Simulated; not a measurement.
System: Si4H10, gauche conformer (C2), net charge 0, singlet state. SMILES: [SiH3][SiH2][SiH2][SiH3]

Atoms: Si1, Si2, Si3, Si4, H5, H6, H7, H8, H9, H10, H11, H12, H13, H14. Bonds: Si1-Si2, Si1-H5, Si1-H6, Si1-H7, Si2-Si3, Si2-H8, Si2-H9, Si3-Si4, Si3-H10, Si3-H11, Si4-H12, Si4-H13, Si4-H14.

Optimised bond lengths (Å) and angles (degrees) at several levels: HF/def2-TZVP with the program; SVWN5/def2-TZVP with the program; PBE/def2-TZVP with the program; r2SCAN/def2-TZVP with the program; B3LYP-D3(BJ)/def2-TZVP with the program; PBE0/def2-TZVP with the program; wB97X-V/def2-TZVP with the program.

```json
[
 {"coordinate": "Si1-Si2", "HF/def2-TZVP": "2.368", "SVWN5/def2-TZVP": "?", "PBE/def2-TZVP": "2.350", "r2SCAN/def2-TZVP": "2.340", "B3LYP-D3(BJ)/def2-TZVP": "2.344", "PBE0/def2-TZVP": "2.341", "wB97X-V/def2-TZVP": "2.341"},
 {"coordinate": "Si1-H5", "HF/def2-TZVP": "1.478", "SVWN5/def2-TZVP": "1.497", "PBE/def2-TZVP": "1.497", "r2SCAN/def2-TZVP": "1.487", "B3LYP-D3(BJ)/def2-TZVP": "1.483", "PBE0/def2-TZVP": "1.488", "wB97X-V/def2-TZVP": "1.486"},
 {"coordinate": "Si2-Si3", "HF/def2-TZVP": "2.371", "SVWN5/def2-TZVP": "?", "PBE/def2-TZVP": "2.352", "r2SCAN/def2-TZVP": "2.342", "B3LYP-D3(BJ)/def2-TZVP": "2.345", "PBE0/def2-TZVP": "2.343", "wB97X-V/def2-TZVP": "2.341"},
 {"coordinate": "Si2-H8", "HF/def2-TZVP": "1.482", "SVWN5/def2-TZVP": "?", "PBE/def2-TZVP": "1.500", "r2SCAN/def2-TZVP": "1.490", "B3LYP-D3(BJ)/def2-TZVP": "1.486", "PBE0/def2-TZVP": "1.491", "wB97X-V/def2-TZVP": "1.488"},
 {"coordinate": "Si2-Si1-H5", "HF/def2-TZVP": "110.2", "SVWN5/def2-TZVP": "109.9", "PBE/def2-TZVP": "110.1", "r2SCAN/def2-TZVP": "110.1", "B3LYP-D3(BJ)/def2-TZVP": "109.9", "PBE0/def2-TZVP": "110.1", "wB97X-V/def2-TZVP": "110.0"},
 {"coordinate": "Si2-Si1-H6", "HF/def2-TZVP": "110.3", "SVWN5/def2-TZVP": "?", "PBE/def2-TZVP": "110.2", "r2SCAN/def2-TZVP": "109.8", "B3LYP-D3(BJ)/def2-TZVP": "109.4", "PBE0/def2-TZVP": "110.1", "wB97X-V/def2-TZVP": "109.6"},
 {"coordinate": "Si2-Si1-H7", "HF/def2-TZVP": "110.4", "SVWN5/def2-TZVP": "?", "PBE/def2-TZVP": "110.9", "r2SCAN/def2-TZVP": "111.2", "B3LYP-D3(BJ)/def2-TZVP": "111.5", "PBE0/def2-TZVP": "110.8", "wB97X-V/def2-TZVP": "111.2"},
 {"coordinate": "H5-Si1-H6", "HF/def2-TZVP": "108.5", "SVWN5/def2-TZVP": "?", "PBE/def2-TZVP": "108.4", "r2SCAN/def2-TZVP": "108.5", "B3LYP-D3(BJ)/def2-TZVP": "108.4", "PBE0/def2-TZVP": "108.5", "wB97X-V/def2-TZVP": "108.5"},
 {"coordinate": "H5-Si1-H7", "HF/def2-TZVP": "108.7", "SVWN5/def2-TZVP": "108.8", "PBE/def2-TZVP": "108.6", "r2SCAN/def2-TZVP": "108.6", "B3LYP-D3(BJ)/def2-TZVP": "108.7", "PBE0/def2-TZVP": "108.7", "wB97X-V/def2-TZVP": "108.8"}
]
```

Q: Fill in the missing entries.

A: 
- Si1-Si2, SVWN5/def2-TZVP: 2.318
- Si2-Si3, SVWN5/def2-TZVP: 2.319
- Si2-H8, SVWN5/def2-TZVP: 1.499
- Si2-Si1-H6, SVWN5/def2-TZVP: 108.8
- Si2-Si1-H7, SVWN5/def2-TZVP: 112.2
- H5-Si1-H6, SVWN5/def2-TZVP: 108.2
